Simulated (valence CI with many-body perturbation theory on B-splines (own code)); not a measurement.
**Forbidden lines of Bh⁵⁶⁺**

Method: configuration interaction combined with many-body perturbation theory (CI+MBPT): five valence electrons over a frozen Dirac-Fock core [Kr] 4d10, a basis of 7 s, 7 p, 7 d, 7 f, 4 g, 2 h functions for each j, with the one-electron correlation potential Σ1, the two-electron term Σ2, the three-electron term Σ3, Breit, model QED; selected CI, second order for the rest, scaled by the run's own slope (own B-spline code, finite nucleus).

No measured spectrum was set against this ion. As an estimate, large intervals hold to a few tenths of a per cent, small ones and those within an open d or f shell to about a per cent. Among the levels kept, up to 470 cm⁻¹ of a level comes from second order outside the variational space, and about a tenth of that is noise between levels of different J, which matters for small intervals. Only levels of the ground parity were solved; by the run's estimate the other parity begins above the list, which can be wrong where configurations are misplaced. The start configuration was taken from a lighter ion of the sequence.

Lines 1 to 50 of 120 in falling wavelength, among levels below 658310 cm⁻¹, chosen from the decays that carry over 1 % of a level's rate. Wavelengths and rates use the calculated energies. Electric multipoles are in the length gauge, E1 and E2 with the static RPA response of the core. S is in atomic units (e²a₀⁴ for E2 and M2, e²a₀⁶ for E3), for M1 in squared Bohr magnetons. Weak lines are less certain than strong ones. Lines between different terms over intervals too small for the method are left out, as are lines whose strength nearly cancels.

Levels are named by their leading jj configuration (3d3/2^4 stands for four electrons in 3d with j = 3/2), which in mixed levels can hold well under half, so a name can repeat and another be missing. Letters in brackets count levels of one name in rising energy.

```csv
λ vac (Å),Upper,Lower,Type,A (s⁻¹),S (a.u.)
16020,(4f5/2^4 4f7/2) J=13/2,(4f5/2^4 4f7/2) J=11/2 [a],M1,2.84e+00,6.07e+00
10890,(4f5/2^3 4f7/2^2) J=17/2 [b],(4f5/2^3 4f7/2^2) J=15/2 [b],M1,6.38e+00,5.50e+00
7743,(4f5/2^4 4f7/2) J=11/2 [a],(4f5/2^4 4f7/2) J=9/2 [a],M1,3.10e+01,6.39e+00
5136,(4f5/2^4 4f7/2) J=1/2,(4f5/2^4 4f7/2) J=3/2 [a],M1,3.13e+02,3.14e+00
4617,(4f5/2^4 4f7/2) J=3/2 [b],(4f5/2^4 4f7/2) J=5/2 [b],M1,9.32e+01,1.36e+00
4006,(4f5/2^4 4f7/2) J=9/2 [b],(4f5/2^4 4f7/2) J=7/2 [b],M1,2.38e+02,5.67e+00
3340,(4f5/2^4 4f7/2) J=13/2,(4f5/2^4 4f7/2) J=15/2,M1,2.22e+02,4.29e+00
3230,(4f5/2^4 4f7/2) J=11/2 [b],(4f5/2^4 4f7/2) J=9/2 [b],M1,2.73e+02,4.09e+00
3001,(4f5/2^3 4f7/2^2) J=21/2,(4f5/2^3 4f7/2^2) J=17/2 [a],E2,3.92e-07,1.87e-06
2987,(4f5/2^3 4f7/2^2) J=19/2,(4f5/2^3 4f7/2^2) J=17/2 [a],M1,4.75e+02,9.39e+00
2468,(4f5/2^3 4f7/2^2) J=17/2 [b],(4f5/2^3 4f7/2^2) J=17/2 [a],M1,1.68e+01,1.69e-01
2339,(4f5/2^4 4f7/2) J=5/2 [b],(4f5/2^4 4f7/2) J=7/2 [b],M1,6.71e+02,1.91e+00
2012,(4f5/2^4 4f7/2) J=9/2 [b],(4f5/2^4 4f7/2) J=11/2 [a],M1,4.46e+02,1.35e+00
1747,(4f5/2^4 4f7/2) J=9/2 [a],(4f5/2^4 4f7/2) J=7/2 [a],M1,3.63e+03,7.17e+00
1738,(4f5/2^3 4f7/2^2) J=17/2 [b],(4f5/2^3 4f7/2^2) J=15/2 [a],M1,1.34e+01,4.70e-02
1658,(4f5/2^3 4f7/2^2) J=13/2 [c],(4f5/2^3 4f7/2^2) J=11/2 [a],M1,1.91e+03,4.53e+00
1597,(4f5/2^4 4f7/2) J=9/2 [b],(4f5/2^4 4f7/2) J=9/2 [a],M1,5.76e+02,8.69e-01
1344,(4f5/2^4 4f7/2) J=11/2 [b],(4f5/2^4 4f7/2) J=13/2,M1,1.50e+03,1.61e+00
1297,(4f5/2^3 4f7/2^2) J=5/2 [c],(4f5/2^3 4f7/2^2) J=3/2 [a],M1,4.43e+03,2.15e+00
1240,(4f5/2^4 4f7/2) J=11/2 [b],(4f5/2^4 4f7/2) J=11/2 [a],M1,6.85e+02,5.81e-01
1225,(4f5/2^4 4f7/2) J=7/2 [b],(4f5/2^4 4f7/2) J=5/2 [a],M1,8.07e+03,4.41e+00
1069,(4f5/2^4 4f7/2) J=11/2 [b],(4f5/2^4 4f7/2) J=9/2 [a],M1,3.63e+02,1.97e-01
1054,(4f5/2^4 4f7/2) J=7/2 [b],(4f5/2^4 4f7/2) J=7/2 [a],M1,4.59e+03,1.59e+00
861.6,(4f5/2^4 4f7/2) J=5/2 [b],(4f5/2^4 4f7/2) J=3/2 [a],M1,4.90e+03,6.96e-01
845.6,(4f5/2^4 4f7/2) J=3/2 [b],(4f5/2^4 4f7/2) J=1/2,M1,4.80e+02,4.31e-02
834.2,(4f5/2^4 4f7/2) J=9/2 [b],(4f5/2^4 4f7/2) J=7/2 [a],M1,3.42e+03,7.37e-01
808.7,(4f5/2^4 4f7/2) J=7/2 [c],(4f5/2^4 4f7/2) J=5/2 [b],M1,4.06e+03,6.36e-01
804.1,(4f5/2^4 4f7/2) J=5/2 [b],(4f5/2^4 4f7/2) J=5/2 [a],M1,4.24e+03,4.90e-01
726.4,(4f5/2^4 4f7/2) J=5/2 [b],(4f5/2^4 4f7/2) J=7/2 [a],M1,3.32e+03,2.83e-01
726.1,(4f5/2^4 4f7/2) J=3/2 [b],(4f5/2^4 4f7/2) J=3/2 [a],M1,8.53e+02,4.84e-02
707.0,(4f5/2^4 4f7/2) J=7/2 [c],(4f5/2^4 4f7/2) J=9/2 [b],M1,2.12e+03,2.22e-01
690.9,(4f5/2^3 4f7/2^2) J=13/2 [a],(4f5/2^4 4f7/2) J=11/2 [b],M1,5.35e+03,9.17e-01
684.8,(4f5/2^4 4f7/2) J=3/2 [b],(4f5/2^4 4f7/2) J=5/2 [a],M1,7.74e+02,3.69e-02
606.5,(4f5/2^3 4f7/2^2) J=7/2 [a],(4f5/2^4 4f7/2) J=9/2 [b],M1,8.49e+03,5.62e-01
600.9,(4f5/2^4 4f7/2) J=7/2 [c],(4f5/2^4 4f7/2) J=7/2 [b],M1,1.15e+03,7.39e-02
594.3,(4f5/2^3 4f7/2^2) J=11/2 [a],(4f5/2^4 4f7/2) J=9/2 [b],M1,1.36e+04,1.27e+00
578.6,(4f5/2^3 4f7/2^2) J=9/2 [b],(4f5/2^4 4f7/2) J=11/2 [b],M1,1.46e+04,1.05e+00
573.4,(4f5/2^3 4f7/2^2) J=5/2 [b],(4f5/2^4 4f7/2) J=5/2 [b],M1,2.28e+04,9.56e-01
573.0,(4f5/2^3 4f7/2^2) J=3/2 [b],(4f5/2^4 4f7/2) J=3/2 [b],M1,3.32e+04,9.27e-01
526.8,(4f5/2^3 4f7/2^2) J=7/2 [a],(4f5/2^4 4f7/2) J=7/2 [b],M1,5.52e+04,2.39e+00
509.7,(4f5/2^3 4f7/2^2) J=3/2 [b],(4f5/2^4 4f7/2) J=5/2 [b],M1,4.58e+04,8.99e-01
499.6,(4f5/2^3 4f7/2^2) J=7/2 [b],(4f5/2^4 4f7/2) J=9/2 [b],M1,6.08e+03,2.25e-01
490.7,(4f5/2^3 4f7/2^2) J=9/2 [b],(4f5/2^4 4f7/2) J=9/2 [b],M1,1.14e+05,5.01e+00
490.0,(4f5/2^4 4f7/2) J=7/2 [c],(4f5/2^4 4f7/2) J=9/2 [a],M1,4.64e+03,1.62e-01
488.6,(4f5/2^3 4f7/2^2) J=9/2 [a],(4f5/2^4 4f7/2) J=9/2 [a],M1,6.32e+04,2.73e+00
486.1,(4f5/2^3 4f7/2^2) J=15/2 [a],(4f5/2^4 4f7/2) J=13/2,M1,4.47e+04,3.05e+00
482.6,(4f5/2^3 4f7/2^2) J=9/2 [d],(4f5/2^4 4f7/2) J=11/2 [b],M1,2.37e+04,9.86e-01
481.9,(4f5/2^3 4f7/2^2) J=11/2 [c],(4f5/2^4 4f7/2) J=11/2 [b],M1,2.06e+05,1.03e+01
472.3,(4f5/2^3 4f7/2^2) J=11/2 [a],(4f5/2^4 4f7/2) J=13/2,M1,4.69e+03,2.20e-01
463.7,(4f5/2^3 4f7/2^2) J=9/2 [c],(4f5/2^4 4f7/2) J=9/2 [b],M1,6.61e+03,2.44e-01
```

Timing: the calculation behind this needed 6.6 min on one thread of Intel Xeon at 2.3 GHz. The host was shared with other jobs.
